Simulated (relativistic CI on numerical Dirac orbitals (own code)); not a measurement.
# Inner-shell lines of Og⁸⁸⁺

These numbers are calculated, not measured: Dirac-Coulomb-Breit CI, orbitals from a KLI potential per configuration, model QED (radiative potential, 1s self-energy scaled to tabulated hydrogen-like ionisation energies up to Z = 110 and extrapolated), unscaled Slater integrals (own radial code, finite nucleus).

CI space (outside the closed core 1s2 2s2 3s2 3p6 3d10): 2p6 4s2, 2p5 4s2 4d, 2p5 4s2 5s, 2p5 4s2 5d, 2p5 4s 4p 5d, 2p6 4s 4p, 2p5 4s 4p 5s. Levels of other configurations are missing.

The table holds the strongest lines. The upper levels have an inner-shell vacancy. Auger decay, open to those above the ionisation limit, is not computed, and radiative decays to configurations outside the model are missing too. Absolute energies can be off by a few tenths of a per cent, so close lines can change order. LS names give the leading component, which can be well under half, for lower levels too. Brackets number the levels in order of energy.

```tsv
λ (Å)	Upper	Lower	A (s⁻¹)	gA (s⁻¹)
0.413023	2p5 4s2 4d 3P°_1 [8]	2p6 4s2 1S_0 [1]	3.87e+14	1.16e+15
0.409648	2p5 4s2 4d 1P°_1 [13]	2p6 4s2 1S_0 [1]	5.00e+15	1.50e+16
0.375638	2p5 4s 4p 5d 3P_0 [59]	2p6 4s 4p 3P°_1 [3]	2.28e+15	2.28e+15
0.375622	2p5 4s 4p 5d 3D_1 [60]	2p6 4s 4p 3P°_1 [3]	2.15e+15	6.46e+15
0.375619	2p5 4s 4p 5d 3D_1 [49]	2p6 4s 4p 3P°_0 [2]	2.27e+15	6.82e+15
0.375601	2p5 4s 4p 5d 3D_2 [61]	2p6 4s 4p 3P°_1 [3]	2.11e+15	1.06e+16
0.375526	2p5 4s2 5d 1P°_1 [31]	2p6 4s2 1S_0 [1]	2.34e+15	7.03e+15
0.375448	2p5 4s 4p 5d 3D_3 [107]	2p6 4s 4p 3P°_2 [4]	3.61e+14	2.53e+15
0.375444	2p5 4s 4p 5d 3P_2 [121]	2p6 4s 4p 1P°_1 [5]	6.39e+14	3.19e+15
0.375403	2p5 4s 4p 5d 3P_2 [110]	2p6 4s 4p 3P°_2 [4]	1.59e+15	7.97e+15
0.375383	2p5 4s 4p 5d 1P_1 [125]	2p6 4s 4p 1P°_1 [5]	2.27e+15	6.82e+15
0.37538	2p5 4s 4p 5d 3P_1 [112]	2p6 4s 4p 3P°_2 [4]	2.14e+15	6.41e+15
0.375375	2p5 4s 4p 5d 3D_3 [113]	2p6 4s 4p 3P°_2 [4]	9.06e+14	6.34e+15
0.37537	2p5 4s 4p 5d 3P_2 [126]	2p6 4s 4p 1P°_1 [5]	6.66e+14	3.33e+15
0.375358	2p5 4s 4p 5d 3P_0 [127]	2p6 4s 4p 1P°_1 [5]	2.32e+15	2.32e+15
0.375354	2p5 4s 4p 5d 3P_2 [114]	2p6 4s 4p 3P°_2 [4]	4.49e+14	2.25e+15
0.3753	2p5 4s 4p 5d 3D_3 [117]	2p6 4s 4p 3P°_2 [4]	7.44e+14	5.21e+15
0.375185	2p5 4s 4p 5d 1D_2 [129]	2p6 4s 4p 1P°_1 [5]	8.71e+14	4.36e+15
0.374876	2p5 4s 4p 5d 3D_3 [128]	2p6 4s 4p 3P°_2 [4]	1.85e+14	1.29e+15
0.277492	2p5 4s2 4d 3D°_1 [131]	2p6 4s2 1S_0 [1]	4.21e+15	1.26e+16
0.260812	2p5 4s 4p 5d 3F_2 [149]	2p6 4s 4p 3P°_1 [3]	1.11e+15	5.57e+15
0.2608	2p5 4s 4p 5d 3D_1 [150]	2p6 4s 4p 3P°_1 [3]	1.73e+15	5.19e+15
0.260796	2p5 4s 4p 5d 3P_0 [151]	2p6 4s 4p 3P°_1 [3]	2.03e+15	2.03e+15
0.260782	2p5 4s 4p 5d 3D_1 [147]	2p6 4s 4p 3P°_0 [2]	1.76e+15	5.28e+15
0.260714	2p5 4s2 5d 3D°_1 [143]	2p6 4s2 1S_0 [1]	2.07e+15	6.20e+15
0.260666	2p5 4s 4p 5d 3F_3 [170]	2p6 4s 4p 3P°_2 [4]	1.85e+14	1.30e+15
0.260643	2p5 4s 4p 5d 3D_1 [180]	2p6 4s 4p 1P°_1 [5]	1.18e+15	3.53e+15
0.260642	2p5 4s 4p 5d 3P_2 [173]	2p6 4s 4p 3P°_2 [4]	2.00e+15	1.00e+16
0.26064	2p5 4s 4p 5d 5D_1 [174]	2p6 4s 4p 3P°_2 [4]	3.16e+14	9.47e+14
0.260625	2p5 4s 4p 5d 3D_1 [181]	2p6 4s 4p 1P°_1 [5]	8.43e+14	2.53e+15
0.260623	2p5 4s 4p 5d 3P_1 [176]	2p6 4s 4p 3P°_2 [4]	1.71e+15	5.13e+15
0.260623	2p5 4s 4p 5d 3F_2 [182]	2p6 4s 4p 1P°_1 [5]	1.94e+15	9.69e+15
0.260616	2p5 4s 4p 5d 3D_3 [177]	2p6 4s 4p 3P°_2 [4]	1.85e+15	1.29e+16
0.260612	2p5 4s 4p 5d 3P_0 [183]	2p6 4s 4p 1P°_1 [5]	2.04e+15	2.04e+15
0.260605	2p5 4s 4p 5d 3D_2 [153]	2p6 4s 4p 3P°_1 [3]	8.70e+14	4.35e+15
```

Cost: the run behind this took 0.8 s of wall time on one thread (processor not recorded).
